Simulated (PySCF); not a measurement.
Compound: CH₉NSi₂Te.
Numbering: `[CH3:1][NH:2][SiH2:3][Te:4][SiH3:5]` (hydrogens: H6, H7, H8 on C1; H9 on N2; H10, H11 on Si3; H12, H13, H14 on Si5)

A GFN2-xTB structure was refined with PBE0-D3(BJ)/def2-SVP geometry optimisation, gas phase, def2 core potentials past Kr in PySCF. Its GFN2-xTB values:

```csv
coordinate,GFN2-xTB
C1–N2,1.424 Å
C1–H6,1.114 Å
N2–Si3,1.710 Å
N2–H9,0.989 Å
Si3–Te4,2.537 Å
Si3–H10,1.467 Å
Te4–Si5,2.470 Å
Si5–H12,1.471 Å
Si5–H13,1.447 Å
C1–N2–Si3,123.7°
N2–Si3–Te4,109.0°
Si3–Te4–Si5,94.4°
C1–N2–Si3–Te4,-49°
N2–Si3–Te4–Si5,-61°
```

Q: How do these coordinates change at the PBE0-D3(BJ)/def2-SVP level?

A: 
```tsv
coordinate	PBE0-D3(BJ)/def2-SVP (Å or °)	change
Si5–H13	1.493	+0.046
Te4–Si5	2.503	+0.033
Si3–H10	1.498	+0.031
Si3–Te4	2.513	-0.024
N2–H9	1.013	+0.024
Si5–H12	1.494	+0.023
C1–N2	1.443	+0.019
N2–Si3	1.725	+0.015
C1–H6	1.102	-0.012
Si3–Te4–Si5	87.9	-6.5
C1–N2–Si3	125.9	+2.2
N2–Si3–Te4	109.2	+0.2
N2–Si3–Te4–Si5	-39	+22
C1–N2–Si3–Te4	-63	-14
```

The energy falls by 5.3 kcal/mol over 11 energy and gradient evaluations, the largest force component goes from 0.0207 to 3.4e-04 Eh/bohr, and the atoms move by 0.437 Å rms after alignment. The bond that changes most is Si5–H13 (SiH3 silicon to Si–H hydrogen), which lengthens by 0.046 Å. Bonds longer at the end by more than 0.005 Å: 10 of 13; shorter: 2. Among the dihedrals that turn most is H9–N2–Si3–Te4, from 165° to 132°. Rotational constants go from 2077, 1064, 871.1 to 2063, 1124, 862.0 MHz.

The run used 135 basis functions and 75 SCF cycles in all.

Not checked by PBE0-D3(BJ)/def2-SVP frequencies. The numbers are those of one conformer.

Run time: the PBE0-D3(BJ)/def2-SVP geometry optimisation behind this (14 atoms in its input) needed 1.8 min of wall time on one thread of Arm Neoverse V1, with a peak memory of 0.59 GiB. The host was shared, so the time is rough.
